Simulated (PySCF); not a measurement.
HBN, doublet, geometry from GFN2-xTB; PySCF with HF/def2-SVP, ddCOSMO(acetonitrile).

PySCF was given this input:
```python
from pyscf import gto, scf, solvent

mol = gto.Mole()
mol.atom = '''
    B    -0.00000000   -0.00000000   -0.57858560
    N     0.00000000    0.00000000    0.65947354
    H    -0.00000000   -0.00000000   -1.72338677
'''
mol.basis = 'def2-svp'
mol.spin = 1
mol.verbose = 4
mol.build()

mf = scf.UHF(mol)
mf = mf.ddCOSMO()
mf.with_solvent.eps = 35.688
mf.kernel()
```

It wrote (shortened):

```
PySCF version 2.14.0

[INPUT] verbose = 4
[INPUT] num. atoms = 3
[INPUT] num. electrons = 13
[INPUT] charge = 0
[INPUT] spin (= nelec alpha-beta = 2S) = 1
[INPUT] symmetry False subgroup None
[INPUT] Mole.unit = angstrom
[INPUT] Symbol           X                Y                Z      unit          X                Y                Z       unit  Magmom
[INPUT]  1 B      0.000000000000   0.000000000000  -0.578585600000 AA    0.000000000000   0.000000000000  -1.093368323617 Bohr   0.0
[INPUT]  2 N      0.000000000000   0.000000000000   0.659473540000 AA    0.000000000000   0.000000000000   1.246224376997 Bohr   0.0
[INPUT]  3 H      0.000000000000   0.000000000000  -1.723386770000 AA    0.000000000000   0.000000000000  -3.256729001999 Bohr   0.0

nuclear repulsion = 18.8256230291756
number of shells = 15
number of NR pGTOs = 55
number of NR cGTOs = 33
basis = def2-svp
ecp = {}

******** <class 'pyscf.solvent._attach_solvent.ddCOSMOUHF'> ********
method = ddCOSMOUHF
initial guess = minao
damping factor = 0
level_shift factor = 0
DIIS = <class 'pyscf.scf.diis.CDIIS'>
diis_start_cycle = 1
diis_space = 8
diis_damp = 0
SCF conv_tol = 1e-09
SCF conv_tol_grad = None
SCF max_cycles = 50
direct_scf = True
direct_scf_tol = 1e-13
number electrons alpha = 7  beta = 6
******** <class 'pyscf.solvent.ddcosmo.ddCOSMO'> ********
lebedev_order = 17 (110 grids per sphere)
lmax = 6
eta = 0.1
eps = 35.688
frozen = False
equilibrium_solvation = False
radial grids:
    Treutler-Ahlrichs [JCP 102, 346 (1995); DOI:10.1063/1.469408] (M4) radial grids

becke partition: Becke, JCP 88, 2547 (1988); DOI:10.1063/1.454033
pruning grids: <function nwchem_prune>
grids dens level: 3
symmetrized grids: False
atomic radii adjust function: <function treutler_atomic_radii_adjust>
Set gradient conv threshold to 3.16228e-05
tot grids = 37756
ddCOSMO E_diel = -2.76478807730393e-05
Solvent Energy = -2.76478807730393e-05
init E= -79.5292990226383

ddCOSMO E_diel = -0.0125522079576944
Solvent Energy = -0.0125522079576944
cycle= 1 E= -79.5379594779997  delta_E= -0.00866  |g|= 0.204  |ddm|=  1.3
ddCOSMO E_diel = -0.00772920141619373
Solvent Energy = -0.00772920141619373
cycle= 2 E= -79.5669474989831  delta_E= -0.029  |g|= 0.0672  |ddm|= 0.245
ddCOSMO E_diel = -0.00908194245391153
Solvent Energy = -0.00908194245391153
cycle= 3 E= -79.5697362325008  delta_E= -0.00279  |g|= 0.0265  |ddm|= 0.0995
ddCOSMO E_diel = -0.00867054447893285
Solvent Energy = -0.00867054447893285
cycle= 4 E= -79.5703625283658  delta_E= -0.000626  |g|= 0.00859  |ddm|= 0.0344
ddCOSMO E_diel = -0.00867930631655948
Solvent Energy = -0.00867930631655948
cycle= 5 E= -79.5705029503092  delta_E= -0.00014  |g|= 0.00505  |ddm|= 0.0153
ddCOSMO E_diel = -0.00865937549575186
Solvent Energy = -0.00865937549575186
cycle= 6 E= -79.5705979798005  delta_E= -9.5e-05  |g|= 0.00306  |ddm|= 0.0143
ddCOSMO E_diel = -0.00865111337066729
Solvent Energy = -0.00865111337066729
cycle= 7 E= -79.5706478620433  delta_E= -4.99e-05  |g|= 0.00183  |ddm|= 0.0128
ddCOSMO E_diel = -0.00865182181183598
Solvent Energy = -0.00865182181183598
cycle= 8 E= -79.5706693190541  delta_E= -2.15e-05  |g|= 0.000922  |ddm|= 0.0101
ddCOSMO E_diel = -0.00864796814618531
Solvent Energy = -0.00864796814618531
cycle= 9 E= -79.5706749754103  delta_E= -5.66e-06  |g|= 0.000294  |ddm|= 0.00614
ddCOSMO E_diel = -0.00864314287942031
Solvent Energy = -0.00864314287942031
cycle= 10 E= -79.5706753651681  delta_E= -3.9e-07  |g|= 6.74e-05  |ddm|= 0.00164
ddCOSMO E_diel = -0.00864112647402455
Solvent Energy = -0.00864112647402455
cycle= 11 E= -79.5706753793149  delta_E= -1.41e-08  |g|= 2.23e-05  |ddm|= 0.000297
ddCOSMO E_diel = -0.0086407700590862
Solvent Energy = -0.0086407700590862
cycle= 12 E= -79.570675381026  delta_E= -1.71e-09  |g|= 1.45e-05  |ddm|= 6.67e-05
ddCOSMO E_diel = -0.00864074740216069
Solvent Energy = -0.00864074740216069
cycle= 13 E= -79.5706753821617  delta_E= -1.14e-09  |g|= 1.31e-05  |ddm|= 3.59e-05
ddCOSMO E_diel = -0.00864077841348437
Solvent Energy = -0.00864077841348437
cycle= 14 E= -79.5706753830987  delta_E= -9.37e-10  |g|= 1.3e-05  |ddm|= 2.73e-05
ddCOSMO E_diel = -0.00864078327052806
Solvent Energy = -0.00864078327052806
Extra cycle  E= -79.5706753837337  delta_E= -6.35e-10  |g|= 1.3e-05  |ddm|= 1.82e-05
converged SCF energy = -79.5706753837337  <S^2> = 0.75992999  2S+1 = 2.0099055
```
